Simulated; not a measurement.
Calculated with an electronic-structure code (gas phase, PBE0-D4/def2-TZVP geometries, no zero-point term in ΔE). CCSD(T)/CBS is the MP2 limit (def2-TZVPP, def2-QZVPP) plus CCSD(T) − MP2 in def2-TZVPP, frozen cores. Each species was taken in one conformer, which may not be the lowest.

Consider the isomerisation: `OCC[SiH2]O` → `C[SiH2]C(O)O`.

| species | CCSD(T)/CBS(def2) energy (Eh) |
| --- | --- |
| `OCC[SiH2]O` | -520.39435 |
| `C[SiH2]C(O)O` | -520.34240 |

Work out ΔE.

ΔE = (-520.34240) − (-520.39435) = 0.05195 Eh = +32.6 kcal/mol.

Largest T1 diagnostic among the species: 0.011.

From PBE to PBE0 (25 % exact exchange), in def2-TZVPP and without D4, ΔE moves by +2.2 kcal/mol.

Wall times of runs on species here: CCSD(T)/def2-TZVPP single point (2 runs), 2 to 3.2 min each. They ran on 4 threads of Arm Neoverse V2 or Intel Xeon Platinum 8488C. Shared hosts; development build.
